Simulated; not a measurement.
# Nudged elastic band run: BBrClH₃

Input:

```yaml
crystal:
  periodic: [false, false, false]
  atoms:
    - { symbol: B, position_ang: [0.008471, 0.316702, -0.124184] }
    - { symbol: H, position_ang: [0.107538, 0.71232, 0.994249] }
    - { symbol: H, position_ang: [0.940792, 0.00398, -0.793925] }
    - { symbol: Cl, position_ang: [-1.564623, 0.371885, -0.875032] }
    - { symbol: Br, position_ang: [0.112294, -2.447827, 1.050832] }
    - { symbol: H, position_ang: [-0.601572, -2.017061, 2.20226] }
basis:
  gaussian: { orbitals: def2-TZVP }
hamiltonian:
  xc: pbe0
  dispersion: d4
neb:
  order_check: false
  images: 5
  f_tol: 0.05
  max_iterations: 60
  final_atoms:
    - { symbol: B, position_ang: [-0.0312379, -0.65754693, -0.63050384] }
    - { symbol: H, position_ang: [-0.30229932, 0.36679547, 2.46144129] }
    - { symbol: H, position_ang: [0.99013771, -0.06694691, -0.50727932] }
    - { symbol: Cl, position_ang: [-1.47647833, 0.18812218, -1.0622713] }
    - { symbol: Br, position_ang: [-0.04346458, -2.53482442, -0.35873128] }
    - { symbol: H, position_ang: [-0.13375759, -0.35560039, 2.55154445] }
  initial_path:
    images:
      - { positions_ang: [[0.008471, 0.316702, -0.124184], [0.107538, 0.71232, 0.994249], [0.940792, 0.00398, -0.793925], [-1.564623, 0.371885, -0.875032], [0.112294, -2.447827, 1.050832], [-0.601572, -2.017061, 2.20226]] }
      - { positions_ang: [[0.0029121, 0.21496525, -0.07899023], [0.07241213, 0.46632196, 1.17980396], [0.9665971, 0.0149887, -0.72597825], [-1.58479453, 0.25342326, -0.8859835], [-0.01828685, -2.36824828, 0.93313724], [-0.43593994, -1.64145189, 2.03221078]] }
      - { positions_ang: [[-0.00264679, 0.11322851, -0.03379645], [0.03728625, 0.22032391, 1.36535892], [0.99240219, 0.0259974, -0.65803149], [-1.60496607, 0.13496152, -0.896935], [-0.14886771, -2.28866955, 0.81544247], [-0.27030788, -1.26584279, 1.86216155]] }
      - { positions_ang: [[-0.00820569, 0.01149176, 0.01139732], [0.00216038, -0.02567413, 1.55091388], [1.01820729, 0.0370061, -0.59008474], [-1.6251376, 0.01649977, -0.90788649], [-0.27944856, -2.20909083, 0.69774771], [-0.10467582, -0.89023368, 1.69211233]] }
      - { positions_ang: [[-0.01588309, -0.21152114, -0.20256973], [-0.09932619, 0.10514907, 1.85442302], [1.00885077, 0.0023551, -0.56248293], [-1.57558451, 0.07370724, -0.9593481], [-0.20078723, -2.31766869, 0.34558805], [-0.11436974, -0.71202259, 1.9785897]] }
      - { positions_ang: [[-0.02356049, -0.43453404, -0.41653679], [-0.20081276, 0.23597227, 2.15793215], [0.99949424, -0.03229591, -0.53488112], [-1.52603142, 0.13091471, -1.0108097], [-0.1221259, -2.42624655, -0.00657162], [-0.12406367, -0.53381149, 2.26506708]] }
      - { positions_ang: [[-0.0312379, -0.65754693, -0.63050384], [-0.30229932, 0.36679547, 2.46144129], [0.99013771, -0.06694691, -0.50727932], [-1.47647833, 0.18812218, -1.0622713], [-0.04346458, -2.53482442, -0.35873128], [-0.13375759, -0.35560039, 2.55154445]] }
```

Launched with:

```bash
$ dft run input.yaml --threads 4 --pin off --max-ram 5120MiB --backend cpu --events-out ev --progress --plain --runs-dir out
```

Output, in part (warnings, iteration lines, the closing report on the highest movable image, with atoms numbered from 0):

```
NEB end point (image 0): max|allowed force component| = 5.558e-3 eV/Å (the criterion of neb.relax_end_points is 1.000e-2)
NEB end point (image 6): max|allowed force component| = 2.343e-2 eV/Å (the criterion of neb.relax_end_points is 1.000e-2)
NEB iter   1: max|band force component| = 3.790e0 eV/Å  barrier→ = 2.0980 eV  barrier← = 2.6932 eV  Δτ_max = 0.2000 Å  (180 SCF iters)
NEB iter   2: max|band force component| = 1.939e0 eV/Å  barrier→ = 0.8345 eV  barrier← = 1.4296 eV  Δτ_max = 0.2000 Å  (173 SCF iters)
NEB iter   3: max|band force component| = 1.597e0 eV/Å  barrier→ = 0.4326 eV  barrier← = 1.0277 eV  Δτ_max = 0.1007 Å  (163 SCF iters)
NEB iter   4: max|band force component| = 1.540e0 eV/Å  barrier→ = 0.3498 eV  barrier← = 0.9450 eV  Δτ_max = 0.0500 Å  (150 SCF iters)
NEB iter   5: max|band force component| = 7.034e-1 eV/Å  barrier→ = 0.2733 eV  barrier← = 0.8684 eV  Δτ_max = 0.0502 Å  (148 SCF iters)
NEB iter   6: max|band force component| = 8.015e-1 eV/Å  barrier→ = 0.2808 eV  barrier← = 0.8759 eV  CI = image 3  Δτ_max = 0.0997 Å  (147 SCF iters)
NEB iter   7: max|band force component| = 3.903e-1 eV/Å  barrier→ = 0.4086 eV  barrier← = 1.0037 eV  CI = image 3  Δτ_max = 0.0757 Å  (146 SCF iters)
NEB iter   8: max|band force component| = 5.830e-1 eV/Å  barrier→ = 0.4535 eV  barrier← = 1.0486 eV  CI = image 3  Δτ_max = 0.0388 Å  (149 SCF iters)
NEB iter   9: max|band force component| = 3.758e-1 eV/Å  barrier→ = 0.4649 eV  barrier← = 1.0601 eV  CI = image 3  Δτ_max = 0.0386 Å  (151 SCF iters)
NEB iter  10: max|band force component| = 2.412e-1 eV/Å  barrier→ = 0.4634 eV  barrier← = 1.0585 eV  CI = image 3  Δτ_max = 0.0247 Å  (151 SCF iters)
NEB iter  11: max|band force component| = 1.530e-1 eV/Å  barrier→ = 0.4619 eV  barrier← = 1.0571 eV  CI = image 3  Δτ_max = 0.0160 Å  (156 SCF iters)
NEB iter  12: max|band force component| = 5.884e-2 eV/Å  barrier→ = 0.4612 eV  barrier← = 1.0563 eV  CI = image 3  Δτ_max = 0.0066 Å  (158 SCF iters)
NEB iter  13: max|band force component| = 2.059e-2 eV/Å  barrier→ = 0.4609 eV  barrier← = 1.0561 eV  CI = image 3  Δτ_max = 0.0000 Å  (394 SCF iters)
Total energy: -83281.57490176 eV, -3060.5414273605 hartree
Atom 0 at    -0.085090    -0.165164     0.111963 Å, force    -0.016290    -0.000714    -0.017576 eV/Å
Atom 1 at    -0.089238     0.235908     1.310988 Å, force     0.006304    -0.018387     0.005074 eV/Å
Atom 2 at     0.984324    -0.073224    -0.387450 Å, force     0.007835    -0.000166     0.013227 eV/Å
Atom 3 at    -1.573281     0.238376    -0.725343 Å, force    -0.003445    -0.001458    -0.000678 eV/Å
Atom 4 at    -0.092003    -2.399052     0.750536 Å, force    -0.002849     0.023075     0.008009 eV/Å
Atom 5 at    -0.141813    -0.896846     1.393505 Å, force     0.008446    -0.002350    -0.008056 eV/Å
Dipole moment:     0.134752     0.057608     0.250255 e Å
```

It converged. A vibrational analysis at the climbing image gives one clearly imaginary mode, 663i cm⁻¹: a first-order saddle point. The orbitals stay closed-shell, which can raise the energy where a bond breaks towards radicals; this wasn't checked here.

Final band (atoms are numbered from 1 in the order of the input):

```json
{"image": "0", "path coordinate (Å)": "0.00", "energy (kcal/mol)": "0.0", "B1–H2 (Å)": "1.19", "Br5–H6 (Å)": "1.42", "B1–Br5 (Å)": "3.01"}
{"image": "1", "path coordinate (Å)": "0.66", "energy (kcal/mol)": "0.6", "B1–H2 (Å)": "1.19", "Br5–H6 (Å)": "1.42", "B1–Br5 (Å)": "3.04"}
{"image": "2", "path coordinate (Å)": "1.32", "energy (kcal/mol)": "3.1", "B1–H2 (Å)": "1.20", "Br5–H6 (Å)": "1.44", "B1–Br5 (Å)": "2.88"}
{"image": "3", "path coordinate (Å)": "1.97", "energy (kcal/mol)": "10.6", "B1–H2 (Å)": "1.26", "Br5–H6 (Å)": "1.63", "B1–Br5 (Å)": "2.32"}
{"image": "4", "path coordinate (Å)": "2.77", "energy (kcal/mol)": "-4.4", "B1–H2 (Å)": "1.82", "Br5–H6 (Å)": "2.36", "B1–Br5 (Å)": "1.96"}
{"image": "5", "path coordinate (Å)": "3.57", "energy (kcal/mol)": "-12.6", "B1–H2 (Å)": "2.58", "Br5–H6 (Å)": "3.00", "B1–Br5 (Å)": "1.90"}
{"image": "6", "path coordinate (Å)": "4.37", "energy (kcal/mol)": "-13.7", "B1–H2 (Å)": "3.27", "Br5–H6 (Å)": "3.64", "B1–Br5 (Å)": "1.90"}
```

The run took 100 s on 4 threads of Arm Neoverse V2, on a shared host, peak memory 0.31 GiB.
